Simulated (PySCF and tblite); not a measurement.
Values are calculated unless marked as measured or tabulated.
C₄H₇BrO₂, numbered as in [Br:1][CH:2]1[CH2:3][O:4][CH2:5][O:6][CH2:7]1.

The ensemble was built from 90 distance-geometry starts (ETKDG and KDG, MMFF94s, GFN2-xTB) and rests on PBE0-D3(BJ)/def2-SVP geometries. Free energies are PBE0-D3(BJ)/def2-TZVP single points with GFN2-xTB rigid-rotor and vibrational terms (modes under about 100 cm⁻¹ blended into free rotors). Symmetry numbers and mirror images are counted. Conformers within 4 kcal/mol (GFN2-xTB free energy) were kept, 7 at most. GIAO shieldings: PBE0/pcSseg-1. Shifts are against TMS (¹H), TMS (¹³C) at the same level; of two unlike H on one atom, a is the less shielded. Run with PySCF (density fitting) and tblite.

What shifts does this protocol give at 298.15 K under fast conformational exchange?

¹H: 4.88 (H5a, 1H), 4.38 (H5b, 1H), 4.09 (H3a/H7a, 2H), 3.74 (H2, 1H), 3.26 (H3b/H7b, 2H) ppm. ¹³C: 94.6 (C5), 74.4 (C3/C7), 50.2 (C2) ppm.

How do the conformers differ?

The 6-ring runs over atoms 2–3–4–5–6–7. Of a mirror pair one member is shown.
```
conformer                                                        shape  weight %
        1                   6-ring chair (all substituents equatorial)      97.9
        2                                     6-ring chair (Br1 axial)       2.1
        3  6-ring twist-boat (ring torsions -70, 30, 38, -66, 24, 39°)       0.0
```

```json
{"signal": "H2", "1": "3.75", "2": "3.34", "3": "3.92", "average": "3.74"}
{"signal": "H3a/H7a", "1": "4.10", "2": "3.75", "3": "3.87", "average": "4.09"}
{"signal": "H3b/H7b", "1": "3.25", "2": "4.02", "3": "3.77", "average": "3.26"}
{"signal": "H5a", "1": "4.89", "2": "4.43", "3": "4.81", "average": "4.88"}
{"signal": "H5b", "1": "4.36", "2": "5.05", "3": "5.03", "average": "4.38"}
{"signal": "C2", "1": "50.1", "2": "56.0", "3": "55.8", "average": "50.2"}
{"signal": "C3/C7", "1": "74.4", "2": "73.5", "3": "68.8", "average": "74.4"}
{"signal": "C5", "1": "94.6", "2": "95.0", "3": "94.0", "average": "94.6"}
```

Spin–orbit effects of the heavy atoms on shieldings are missing. At a carbon that bears Br the missing effect is some 10 ppm, beside I tens of ppm. Shifts are unscaled: against experiment ¹³C can be off by 15 ppm or more and ¹H by 0.8 ppm.

Run time: the run behind this (14 atoms in its input) took 3.9 min of wall time on one thread of Intel Xeon Platinum 8559C. The host was shared, so the time is rough.
